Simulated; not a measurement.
`CC#C[SiH3]` + CH₃OH → `COC#C[SiH3]` + CH₄  (substitution at a C–C bond)

Calculated with an electronic-structure code (gas phase, PBE0-D4/def2-TZVP geometries, no zero-point term in ΔE). CCSD(T)/CBS adds triple-zeta CCSD(T) − MP2 to the extrapolated MP2 energy (def2 sets, frozen cores). This one scheme is used for every species. DFT in def2-TZVPP.

`CC#C[SiH3]`:

```xyz
10

C    -0.235   -2.221    0.032
C    -0.081   -0.782    0.010
C     0.047    0.420   -0.008
Si    0.235    2.224   -0.032
H    -0.903   -2.528    0.840
H     0.729   -2.713    0.183
H    -0.656   -2.581   -0.911
H     0.608    2.676   -1.396
H     1.298    2.635    0.921
H    -1.043    2.871    0.360
```

CH₃OH:

Z-matrix (Å, degrees):
```
C
O 1 1.409
H 1 1.097 2 112.4
H 1 1.090 2 107.0 3 -118.5
H 1 1.097 2 112.4 3 123.0
H 2 0.959 1 108.5 3 -61.6
```

`COC#C[SiH3]`:

Cartesian coordinates in Å:
```
C -0.932 1.895 1.367
O -0.060 0.797 1.676
C 0.198 0.013 0.691
C 0.459 -0.742 -0.218
Si 0.857 -1.875 -1.567
H -0.481 2.520 0.594
H -1.045 2.456 2.292
H -1.898 1.517 1.029
H 0.178 -1.425 -2.809
H 2.323 -1.905 -1.808
H 0.400 -3.252 -1.245
```

CH₄:

Cartesian coordinates in Å:
```
C 0.000 0.000 0.000
H -0.166 0.177 -1.062
H -0.787 0.486 0.576
H 0.968 0.409 0.290
H -0.015 -1.072 0.196
```

```tsv
level	ΔE (kcal/mol)	difference from CCSD(T)/CBS
BLYP-D4	8.5	-3.9
ωB97M-V	10.7	-1.7
PBE-QIDH	11.2	-1.2
PBE	9.2	-3.2
r2SCAN0	10.3	-2.1
LC-ωPBE	10.6	-1.8
CCSD/def2-SVP	9.4	-3.0
CCSD(T)/def2-TZVPP	11.5	-0.9
MP2/def2-QZVPP	12.4	0.0
CCSD/CBS(def2)	13.0	0.6
CCSD(T)/CBS	12.4	0
```

Largest T1 diagnostic among the species: 0.013.

Leaving LDA and LC-ωPBE aside and taking each functional with its dispersion term where it has one, the values spread over 2.7 kcal/mol, from BLYP-D4 to PBE-QIDH. LDA lies −1.1 kcal/mol from PBE without D4. At CCSD(T), def2-SVP lies −3.7 kcal/mol from the extrapolated value and def2-TZVPP −0.9 kcal/mol.

CCSD(T)/CBS has its own doubt, a few kJ/mol and more with outer-core shells, so smaller differences from it don't rank the levels.

Wall-clock times of runs on species here (5 to 11 atoms): BLYP-D4/def2-TZVPP single point (4 runs), 0.25 to 2.5 s each; LC-wPBE/def2-TZVPP single point (2 runs), 2.6 to 3 s each; MP2/def2-QZVPP single point (2 runs), 19 to 25 s each; PBE0-D4/def2-TZVP vibrational analysis (4 runs), 1.7 s to 2.7 min each. They ran on 2 to 4 threads of Arm Neoverse V1 or Arm Neoverse V2 (where recorded). Some hosts were shared, so the times are rough. The program was a development build.
